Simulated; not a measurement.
Bh5+, configuration [Rn] 5f14 6d2.

All-electron calculation, Dirac Kohn-Sham, PBE, spin-unpolarised, spherical densities, finite nucleus; open shells are shared between the two j in proportion to 2j + 1; Fermi nuclear charge, rms radius 5.97 fm (estimated from 0.836 A^(1/3) + 0.57 fm). Program: a radial shooting solver on a logarithmic mesh with Libxc functionals.

Energy parts (eV):
total: -1137097.28
kinetic: 1547149.84
electron-nucleus: -3073131.88
Hartree: 406270.59
exchange-correlation: -17385.83

Orbitals (lengths in bohr, moments of r in powers of bohr; <r^-3> diverges for s and p1/2):
orbital  occ.  eigenvalue (eV)   <1/r>  <r^-3>  small-component weight
1s1/2       2        -169303.4   166.1       -                1.83e-01
2s1/2       2        -33689.42   43.79       -                4.47e-02
2p1/2       2        -32749.28   44.12       -                4.52e-02
2p3/2       4        -24358.81   27.22   62090                3.52e-02
3s1/2       2        -8942.825   15.53       -                1.56e-02
3p1/2       2        -8490.713   15.52       -                1.57e-02
3p3/2       4        -6483.551   11.02   16500                1.27e-02
3d3/2       4        -5774.580   10.92    2980                1.26e-02
3d5/2       6        -5412.263   10.19    2063                1.20e-02
4s1/2       2        -2520.830   6.637       -                6.00e-03
4p1/2       2        -2303.527   6.548       -                5.92e-03
4p3/2       4        -1742.471   5.015    4727                4.79e-03
4d3/2       4        -1402.594   4.846   827.4                4.56e-03
4d5/2       6        -1307.717   4.585   553.5                4.32e-03
4f5/2       6        -860.4366   4.363   148.0                3.97e-03
4f7/2       8        -833.0882   4.265   135.3                3.87e-03
5s1/2       2        -659.5613   3.047       -                2.20e-03
5p1/2       2        -565.3503   2.941       -                2.09e-03
5p3/2       4        -411.1817   2.346    1290                1.64e-03
5d3/2       4        -273.6945   2.134   199.6                1.40e-03
5d5/2       6        -251.3557   2.027   130.5                1.31e-03
6s1/2       2        -152.2442   1.313       -                5.95e-04
6p1/2       2        -120.8280   1.201       -                5.08e-04
5f5/2       6         -93.7367   1.603   23.25                8.63e-04
6p3/2       4         -91.9877  0.9582   228.8                3.56e-04
5f7/2       8         -89.6147   1.560   20.75                8.25e-04
6d3/2     0.8         -55.7790  0.7437   23.85                2.18e-04
6d5/2     1.2         -53.1526  0.7076   15.34                2.00e-04

The highest occupied level is 6d5/2 at -53.153 eV. Summed over all electrons, <r^2> = 42.35 bohr^2, which gives a Langevin (diamagnetic) susceptibility term of -33.5 x 10^-6 cm^3/mol.

Time and hardware: the calculation behind this took 0.22 s (wall time) on one thread (processor not recorded).
